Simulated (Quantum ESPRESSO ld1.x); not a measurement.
All-electron atom: the fermium ion Fm11+ in [Hg] 5f6 6p2 6f1 (not the ground configuration). Method: scalar-relativistic Kohn-Sham, LDA (Slater exchange, VWN5 correlation), spin-polarised, spherical densities, point nucleus; open shells are filled with parallel spins first; computed with ld1.x of Quantum ESPRESSO 7.5.

Normalised radial functions P(r) = r R(r), r in bohr:

```
   r/bohr * 5d down, o 6s up, + 5f up (the largest magnitude, 1.33, reaches the edge; | marks zero, & curves that meet)
  0.00224                             &  o
 0.003506                             &  o
 0.005488                             &  o
  0.00859                             & o
  0.01344                             &*
  0.02104                         o   + *
  0.03294                        o    +    *
  0.05155                            o|+       *
  0.08069                             |   + o     *
   0.1263                             |  o*    +
   0.1977                *   o        |            +
   0.3094                  *          o     +
   0.4842                 +           |             o   *
   0.7579     +            o          |                          *
    1.186      o      +               |         *
    1.857                      o  +   |*
    2.906                             &
    4.549                             &
```

5d down: eigenvalue -328.38 eV, 2 radial nodes at r = 0.139, 0.372 bohr, <r> = 0.721 bohr, 90 % of the charge inside 1.04 bohr. 6s up: eigenvalue -237.82 eV, 5 radial nodes at r = 0.0131, 0.0550, 0.142, 0.309, 0.653 bohr, <r> = 1.12 bohr, 90 % of the charge inside 1.56 bohr. 5f up: eigenvalue -192.83 eV, 1 radial node at r = 0.367 bohr, <r> = 0.888 bohr, 90 % of the charge inside 1.32 bohr.

Cost: the run behind this took 1 s (wall time) on one thread (processor not recorded).
